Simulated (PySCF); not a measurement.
Compound: C₂H₈GaNSi.
SMILES: `C[SiH2]C#[N+][GaH3-]`

The closed-shell ground state was solved at several levels (PySCF, density fitting, gas phase). Isolated species at its PBE0-D3(BJ)/def2-SVP geometry, gas phase. Relativistic effects, spin–orbit coupling among them, are left out although an element past zinc is present.

| level | basis functions | HOMO (eV) | LUMO (eV) | gap (eV) | dipole (D) |
| --- | --- | --- | --- | --- | --- |
| PBE0/def2-SVP | 132 | -7.26 | -1.37 | 5.89 | 7.89 |
| PBE0/STO-3G | 50 | -0.63 | 2.60 | 3.23 | 7.37 |
| PBE0/aug-cc-pVDZ | 204 | -7.30 | -1.47 | 5.83 | 7.90 |
| B97-2/pcSseg-1 | 156 | -7.14 | -1.49 | 5.65 | 7.96 |
| PBE0/6-31G* | 108 | -7.29 | -1.21 | 6.08 | 7.90 |
| PBE0/pcSseg-1 | 156 | -7.38 | -1.46 | 5.92 | 7.97 |
| PBE0/pcSseg-0 | 81 | -7.47 | -1.48 | 5.99 | 8.22 |
| PBE0/cc-pVTZ | 279 | -7.30 | -1.44 | 5.86 | 7.90 |
| BHandHLYP/pcSseg-1 | 156 | -8.51 | -0.42 | 8.09 | 8.16 |
| PBE0/6-31G | 83 | -7.26 | -1.10 | 6.16 | 8.08 |

**Question.** What might wB97X-D/pcSseg-1 (156 basis functions) give for the same quantities?

**Answer.** HOMO -9.26 eV, LUMO 0.32 eV, gap 9.58 eV, dipole 8.08 D.

**Question.** Over all these levels, which gives the widest orbital gap and which the narrowest?

**Answer.** wB97X-D/pcSseg-1 (range-separated hybrid) has the widest, 9.58 eV, and PBE0/STO-3G (global hybrid, 25 % exact exchange) the narrowest, 3.23 eV. Functional and basis both differ between the two, so the spread mixes both effects.

**Question.** How much does the basis alone move the frontier levels among the 8 PBE0 rows?

**Answer.** The HOMO by 6.84 eV and the LUMO by 4.08 eV. By rising basis size (HOMO, LUMO in eV): STO-3G -0.63, 2.60; pcSseg-0 -7.47, -1.48; 6-31G -7.26, -1.10; 6-31G* -7.29, -1.21; def2-SVP -7.26, -1.37; pcSseg-1 -7.38, -1.46; aug-cc-pVDZ -7.30, -1.47; cc-pVTZ -7.30, -1.44.

**Question.** In the pcSseg-1 basis, how does the gap go with the fixed share of exact exchange?

**Answer.** B97-2 (21 %) 5.65 eV; PBE0 (25 %) 5.92 eV; BHandHLYP (50 %) 8.09 eV. Each rise in the share widens the gap here.

**Question.** How far do the dipole and the HOMO energy spread over the levels?

**Answer.** The dipole runs from 7.37 to 8.22 D (mean 7.95 D) and the HOMO from -9.26 to -0.63 eV.

Time and hardware: 11 timed runs behind this (inputs of 13 atoms) took 6.1 to 36 s of wall time each (median 20 s), on one thread of Arm Neoverse V1 or Arm Neoverse V2. Among them: PBE0/pcSseg-0 NMR shielding, 6.1 s; PBE0/6-31G* NMR shielding, 9.3 s; PBE0/def2-SVP NMR shielding, 11 s; PBE0/pcSseg-1 NMR shielding, 22 s; B97-2/pcSseg-1 NMR shielding, 26 s; PBE0/cc-pVTZ NMR shielding, 36 s. This isn't a like-for-like benchmark. The hosts were shared, so the times are rough.
